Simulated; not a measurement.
The numbers below are computed, except where a source is named.
All-electron atom: Rn3+ in [Hg] 6p3 (the NIST ground configuration).

Code: a radial shooting solver on a logarithmic mesh with Libxc functionals. Model: Dirac Kohn-Sham, BLYP, spin-unpolarised, spherical densities, finite nucleus; open shells fill j = l - 1/2 first; Fermi nuclear charge, rms radius 5.6915 fm.

Energy parts (eV):
| part | energy |
|---|---|
| total | -642489.09 |
| kinetic | 761122.12 |
| electron-nucleus | -1634236.63 |
| Hartree | 242175.68 |
| exchange-correlation | -11550.27 |

Orbitals (lengths in bohr, moments of r in powers of bohr):
orbital	occ.	eigenvalue (eV)	<r>	<r^4>
1s1/2	2	-98394.50	0.01505	2.787e-07
2s1/2	2	-17926.55	0.06253	0.00003908
2p1/2	2	-17259.37	0.05102	0.00002274
2p3/2	4	-14508.20	0.06045	0.00003890
3s1/2	2	-4418.538	0.1626	0.001400
3p1/2	2	-4113.479	0.1532	0.001201
3p3/2	4	-3491.273	0.1703	0.001779
3d3/2	4	-2992.138	0.1475	0.001149
3d5/2	6	-2861.846	0.1526	0.001290
4s1/2	2	-1075.971	0.3565	0.02969
4p1/2	2	-941.0919	0.3563	0.03081
4p3/2	4	-784.6592	0.3915	0.04454
4d3/2	4	-565.4202	0.3924	0.04928
4d5/2	6	-536.2742	0.4034	0.05481
4f5/2	6	-250.0596	0.4044	0.07009
4f7/2	8	-243.0157	0.4101	0.07404
5s1/2	2	-230.8817	0.7693	0.6229
5p1/2	2	-181.9005	0.8109	0.7938
5p3/2	4	-149.1027	0.8948	1.180
5d3/2	4	-78.6887	1.053	2.520
5d5/2	6	-74.2268	1.086	2.865
6s1/2	2	-50.0624	1.784	18.14
6p1/2	2	-37.4998	2.024	30.92
6p3/2	1	-32.7451	2.243	46.20

The highest occupied level is 6p3/2 at -32.745 eV. Summed over all electrons, <r^2> = 47.89 bohr^2, which gives a Langevin (diamagnetic) susceptibility term of -37.9 x 10^-6 cm^3/mol. The electron density at the nucleus is 3.761e+06 e/bohr^3. The density falls to 0.001 e/bohr^3 at r = 3.74 bohr.

Cost: the run behind this took 0.17 s (wall time) on one thread (processor not recorded).
